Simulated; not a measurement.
Results of a calculation; reference values are marked as such.
Correlation energies from several functionals, in hartree. Species: Pa84+ [He] 2s2 2p3; Sb [Kr] 4d10 5s2 5p3. Level of theory: non-relativistic Kohn-Sham, PBE, spin-polarised, spherical densities, point nucleus (a radial shooting solver on a logarithmic mesh with Libxc functionals). Every spin shell is full or empty, so the densities are truly spherical. Functionals are evaluated on that one density, not self-consistently.

functional     Pa84+       Sb
PW92        -0.96074  -4.8336
VWN5        -0.96262  -4.8551
PZ          -0.94406  -4.8305
Wigner      -0.30200  -2.6493
Chachiyo    -0.93568  -4.7689
PBE         -0.23084  -2.7024
LYP         -0.29794  -2.5542
P86         -0.68424  -3.0653
AM05        -0.86210  -4.5055
OP (B88)    -0.30222  -2.4749
TPSS        -0.23704  -2.7029
revTPSS     -0.24081  -2.7364
SCAN        -0.24347  -2.6999
B95         -0.45282  -3.2835
Tao-Mo      -0.20513  -2.6092

Cost: of two timed runs behind this, the shorter needed 0.13 s of wall time and the longer 0.32 s, on one thread (processor not recorded).
